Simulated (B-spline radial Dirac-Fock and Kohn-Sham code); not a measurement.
**Core and valence levels of Lr⁵¹⁺**

System: Lr⁵¹⁺, [Kr] 4d10 4f6; nuclear rms radius 5.9465 fm (A = 266).

Method: Dirac-Fock energy differences between relaxed states, corrected for Breit and QED terms. Computed with a B-spline atomic structure program. Electron correlation is not included. Energies are counted from the vacuum level.

All terms are in eV, carry their sign (relaxation lowers the binding energy) and add up to the binding energy; ⟨r⟩ is the mean radius of the orbital in the initial state.

```tsv
subshell	−ε (Koopmans)	relaxation	Gaunt	retardation	self-energy	vacuum polarisation	binding energy	⟨r⟩ (bohr)
1s	156590.3	-86.93	-796.31	77.57	-550.79	164.87	155398.7	0.011
2s	32721.9	-40.74	-105.30	8.74	-98.17	29.01	32515.4	0.047
2p1/2	31746.4	-47.41	-174.44	14.81	-15.19	5.25	31529.4	0.037
2p3/2	24906.5	-38.79	-103.47	26.26	-9.25	-0.76	24780.5	0.049
3s	10359.5	-14.93	-23.40	2.12	-23.33	7.01	10307.0	0.123
3p1/2	9913.9	-16.53	-37.26	2.55	-4.33	1.43	9859.7	0.114
3p3/2	8259.4	-13.01	-21.99	5.75	-2.72	-0.23	8227.2	0.135
3d3/2	7582.7	-16.17	-16.80	1.71	1.18	-0.26	7552.4	0.116
3d5/2	7273.9	-15.02	-12.24	1.87	0.44	-0.24	7248.7	0.121
4s	4375.7	-2.93	-7.22	0.75	-7.10	2.14	4361.4	0.256
4p1/2	4166.8	-3.18	-11.07	0.83	-1.29	0.45	4152.6	0.252
4p3/2	3660.6	-2.29	-6.39	1.80	-0.84	-0.07	?	0.285
4d3/2	3337.2	-2.66	-4.58	0.53	0.32	-0.08	3330.8	0.274
4d5/2	3244.3	-2.36	-3.29	0.60	0.10	-0.07	3239.3	0.283
4f	2846.1	-3.00	-1.17	0.18	0.27	-0.05	2842.4	0.261
```

Problem. Which binding energy belongs in the row of 4p3/2?

Solution. 3652.9 eV, the sum of the terms in that row (to rounding).

For the deepest level, K (1s), the Breit terms make up -0.463 % of the binding energy, QED -0.248 % and orbital relaxation -0.056 %.

Spin-orbit splittings: 2p 6748.9 eV, 3p 1632.5 eV, 3d 303.6 eV, 4p 499.7 eV, 4d 91.47 eV.

Going to the tabulated ground configuration of the next ion removes an electron from N6,7 (4f), computed at 2842.4 eV. NIST lists 2780 ± 140 eV as the ionisation energy of this species (theoretical), -62.37 eV from the computed value, within the stated uncertainty.
